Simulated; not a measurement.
The input:
Input:
```yaml
crystal:
  periodic: [false, false, false]
  atoms:
    - {symbol: F, position_ang: [-1.94047091, -1.04246775, -0.07111409]}
    - {symbol: C, position_ang: [-1.27115926, 0.02973402, 0.32225778]}
    - {symbol: F, position_ang: [-1.89743270, 1.11662875, -0.10056321]}
    - {symbol: I, position_ang: [0.79562430, -0.01595949, -0.00732926]}
basis:
  gaussian:
    orbitals: 6-311G__.json
hamiltonian:
  xc: b3lyp5
magnetization: {spin_polarized: true, initial_magnetization: 1}
```
The basis file holds 6-311G** in the JSON format of the Basis Set Exchange.

Question: Predict the total energy from B3LYP5/6-311G** in the program.

Answer: -7157.0041 Eh

Question: Estimate the number of basis functions that B3LYP5/6-311G** returns for this input.

Answer: 116

Question: What <S^2> does B3LYP5/6-311G** give?

Answer: 0.754
